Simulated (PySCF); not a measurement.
Dipole moment and polarisability of `C=Cn1ccc(C#N)n1`

Species: C₆H₅N₃.
Geometry (GFN2-xTB, Å), atoms numbered from 1 in this order:
```xyz
14
C6H5N3 angstrom
C     -2.2860    1.0913   -0.7908
C     -1.8211    0.0152   -0.1764
N     -0.4679   -0.1982    0.0611
C      0.0796   -1.2746    0.6844
C      1.4348   -1.0836    0.7071
C      1.6205    0.1631    0.0596
C      2.8474    0.8090   -0.1729
N      3.8694    1.3000   -0.3417
N      0.4556    0.6723   -0.3183
H     -1.6147    1.8568   -1.1369
H     -3.3379    1.2256   -0.9588
H     -2.4532   -0.7813    0.1895
H     -0.5219   -2.0787    1.0579
H      2.1947   -1.7173    1.1142
```

Level: wB97X-D/def2-SVPD (PySCF), static field, nuclei fixed, core orbitals frozen in the response. The polarisability tensor in these axes (au):

```
x   130.34   0.89   6.66
y     0.89  82.18 -15.92
z     6.66 -15.92  61.22
```

Task: Give the principal values, the mean and the anisotropy Δα = √{½[(α1 − α2)² + (α2 − α3)² + (α1 − α3)²]}.

Result: Principal values 52.13, 90.63 and 130.99 au; mean 91.25 au = 13.52 Å³ = 15.04 × 10⁻⁴⁰ C²·m²/J; Δα = 68.29 au (75 % of the mean).

Task: What is the dipole moment, and where does it point?

Result: (-4.95, -3.47, 1.40) D, 6.21 D in size, pointing from the negative to the positive side. Measured along this direction, the outermost atoms are N8 at the negative end and H12 at the positive end.

Task: In a dilute gas of rigid molecules at 273 K, how does the orientational term μ²/3kT compare with the electronic polarisability?

Result: In Gaussian units μ²/3kT = 340.63 Å³ against 13.52 Å³, a ratio of 25.19; the Debye molar polarisation (4π/3)N_A(α + μ²/3kT) is 893.4 cm³/mol, leaving out the vibrational part.

Task: Sum over states: ᾱ = Σ f/ω², ω in Eh. What share falls to these 8 lowest TDDFT singlets (eV, f)? 5.29, 0.4164; 6.00, 0.0680; 6.04, 0.0019; 6.89, 0.0029; 6.96, 0.2595; 7.08, 0.0056; 7.22, 0.0639; 7.28, 0.0301.

Result: They add up to 17.88 au, 19.6 % of the 91.25 au; the largest single term is 11.02 au, from the state at 5.29 eV. Terms in order: 11.02, 1.40, 0.04, 0.05, 3.96, 0.08, 0.91, 0.42 au. Higher excitations give the rest. The strengths listed sum to 0.848.

Task: What would n − 1 = 2πNα be for an ideal gas of these molecules at 400 K and 1 atm, electronic part alone?

Result: N = p/kT = 1.8347 × 10¹⁹ cm⁻³, so n − 1 = 2π × N × 13.52 × 10⁻²⁴ cm³ = 1559 × 10⁻⁶ at long wavelengths.

One conformer (not necessarily the lowest) at the GFN2-xTB geometry, without solvent, vibrations or thermal averaging.

wB97X-D is run here without its empirical dispersion term; that term would change no orbital, density or response property at a fixed geometry.

The TDDFT wB97X-D/def2-SVPD run behind this (14 atoms in its input) took 50 s on one thread of Arm Neoverse V2, with a peak memory of 0.9 GiB. The host was shared with other jobs.
